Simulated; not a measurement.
The numbers below are computed, except where a source is named.
Species: the fermium ion Fm3+. Configuration: [Rn] 5f11.

Code: a radial shooting solver on a logarithmic mesh with Libxc functionals. Model: Dirac Kohn-Sham, PBE, spin-unpolarised, spherical densities, finite nucleus; open shells are shared between the two j in proportion to 2j + 1; Fermi nuclear charge, rms radius 5.89 fm (estimated from 0.836 A^(1/3) + 0.57 fm).

Energy parts (Ry):
part                        energy
total                  -69758.9165
kinetic                 89778.9800
electron-nucleus      -183918.3895
Hartree                 25500.3649
exchange-correlation    -1119.8719

Orbitals (lengths in bohr, moments of r in powers of bohr):
orbital     occ.  eigenvalue (Ry)   <1/r>  small-component weight
1s1/2          2        -10449.11   143.4                1.55e-01
2s1/2          2        -2018.006   37.02                3.72e-02
2p1/2          2        -1954.799   37.10                3.75e-02
2p3/2          4        -1525.117   25.12                3.05e-02
3s1/2          2        -524.1710   13.32                1.29e-02
3p1/2          2        -494.5491   13.26                1.29e-02
3p3/2          4        -393.4038   10.07                1.08e-02
3d3/2          4        -346.6962   9.977                1.07e-02
3d5/2          6        -327.2604   9.396                1.03e-02
4s1/2          2        -141.3326   5.717                4.85e-03
4p1/2          2        -127.4891   5.614                4.75e-03
4p3/2          4        -100.0324   4.524                3.96e-03
4d3/2          4        -78.15052   4.352                3.74e-03
4d5/2          6        -73.27520   4.147                3.55e-03
4f5/2          6        -44.44222   3.909                3.21e-03
4f7/2          8        -43.08808   3.832                3.13e-03
5s1/2          2        -34.12342   2.596                1.68e-03
5p1/2          2        -28.39035   2.486                1.58e-03
5p3/2          4        -21.27778   2.068                1.28e-03
5d3/2          4        -12.87170   1.850                1.06e-03
5d5/2          6        -11.81725   1.768                9.95e-04
6s1/2          2         -6.52099   1.087                4.14e-04
6p1/2          2         -4.78477  0.9712                3.36e-04
6p3/2          4         -3.63247  0.7957                2.39e-04
5f5/2    4.71429         -2.62403   1.267                5.48e-04
5f7/2    6.28571         -2.47071   1.230                5.21e-04

The highest occupied level is 5f7/2 at -33.616 eV. The electron density at the nucleus is 1.218e+07 e/bohr^3. For comparison, the ionisation energy in NIST's Atomic Spectra Database is 39.3 eV (semi-empirical). In exact Kohn-Sham theory the highest level is minus the ionisation energy, but local and semilocal functionals leave it too shallow, through self-interaction and a potential that decays too fast; potentials with the right tail come closer. The density falls to 0.001 e/bohr^3 at r = 3.33 bohr.

Beside tabulated values, note that spin-unpolarised runs miss the spin-polarisation part of the exchange energy of open shells.

The calculation behind this took 0.15 s on one thread (processor not recorded).
